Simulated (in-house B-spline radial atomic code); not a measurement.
# Ionising Lr III (Lr2+) with different functionals

Computed with an all-electron radial atomic-structure program (B-spline basis): scalar-relativistic (spin-free X2C) Hamiltonian, Fermi nucleus of rms radius 5.94651 fm, spin-polarised at highest spin, spherical fractional occupations for the functionals, and exact exchange of hybrids averaged over the configuration. The ionisation energy is the difference of two self-consistent energies, [Rn] 5f14 7s1 → [Rn] 5f14, without Breit or QED terms; ε is the level of the shell that loses the electron (its least bound occupied spin orbital). There is no spin-orbit coupling in this Hamiltonian.

| method | rung | ΔSCF (eV) | -ε(7s) (eV) |
| --- | --- | --- | --- |
| PBE0 | global hybrid | 21.69 | 19.18 |
| B3LYP | global hybrid | 22.03 | 19.24 |
| TPSSh | global hybrid | 21.49 | 18.59 |
| BHandHLYP | global hybrid | 21.64 | 19.86 |
| r2SCAN0 | global hybrid | ? | ? |
| B97-1 | global hybrid | 21.45 | 18.77 |
| HSE06 | range-separated hybrid | 21.73 | 18.89 |
| wB97X | range-separated hybrid | 21.22 | 21.03 |
| CAM-B3LYP | range-separated hybrid | 21.98 | 20.52 |
| LC-wPBE | range-separated hybrid | ? | ? |

Task: What does r2SCAN0 give?

Result: ΔSCF 21.46 eV, and -ε(7s) = 19.30 eV.

Task: What does LC-wPBE give?

Result: ΔSCF 21.53 eV, and -ε(7s) = 21.45 eV.

Task: Among the functionals, which spreads more, the ΔSCF values or the orbital energies?

Result: The orbital energies: ΔSCF values span about 0.81 eV and the orbital energies 2.86 eV.

Task: How do they compare with the NIST value?

Result: NIST lists 21.80 eV ± 0.04 (tabulated theory, ground level to ground level). Errors run from -0.58 to +0.23 eV; HSE06 is closest (-0.07 eV), though others lie within the uncertainty of it, and part of that can be cancellation, since the calculations leave out Breit-QED terms.

Run times: 10 timed runs behind this took 1.4 to 12 s of wall time each (median 1.9 s), on one thread (processor not recorded).
